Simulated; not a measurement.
Born–Oppenheimer molecular dynamics of C3H11BSi (16 atoms, charge 0, multiplicity 1). It starts from a relaxed structure.

The calculation used RKS PBE-D4/STO-3G.

* ensemble: NVT, Langevin thermostat
* time step: 0.5 fs
* steps asked: 100
* set temperature: 700 K
* friction: 0.001 /fs
* seed: 82701

First frame:

```xyz
16
Properties=species:S:1:pos:R:3
B 0.465 1.364 1.643
C 0.456 1.676 0.140
Si 1.052 0.056 -0.693
C -0.044 -1.420 -0.252
C -1.555 -1.179 -0.531
H 1.452 1.494 2.281
H -0.488 0.903 2.170
H -0.540 1.897 -0.285
H 1.175 2.452 -0.177
H 1.014 0.282 -2.134
H 2.429 -0.215 -0.303
H 0.296 -2.300 -0.830
H 0.088 -1.675 0.817
H -1.942 -0.339 0.078
H -2.149 -2.079 -0.281
H -1.732 -0.940 -1.597
```

Question: What does the run give?

Answer: The run went to its last step.

* steps done: 100
* time covered: 50 fs
* mean temperature over the second half: 344 K
* spread of the potential energy over the second half: 10.5 meV per atom
* mean potential energy of the second half above the start: 41.5 meV per atom

The mean temperature of the second half is 51 % below the set value. A run of 0.05 ps of so small a system gives no equilibrium averages. Limits of this set-up: minimal basis.

Question: What happens to the structure?

Answer: The same pairs are bonded in the first frame and the last. Pairs count as bonded within 1.25 times the sum of covalent radii (0.12 Å more for H–H). Another seed would give other details.

Question: How do temperature and energy run in time?

Answer: 
```
time (fs)  T (K)  potential energy less start (eV)
      0.0    656                             0.000
      2.5    393                             0.574
      5.0    300                             0.765
      7.5    199                             0.965
     10.0    386                             0.604
     12.5    393                             0.577
     15.0    295                             0.749
     17.5    319                             0.709
     20.0    356                             0.647
     22.5    297                             0.799
     25.0    256                             0.901
     27.5    353                             0.659
     30.0    475                             0.442
     32.5    388                             0.587
     35.0    224                             0.942
     37.5    220                             0.949
     40.0    363                             0.615
     42.5    356                             0.614
     45.0    366                             0.584
     47.5    382                             0.549
     50.0    404                             0.478
```

Time of the run: 3.2 min on 1 CPU thread of a shared host.
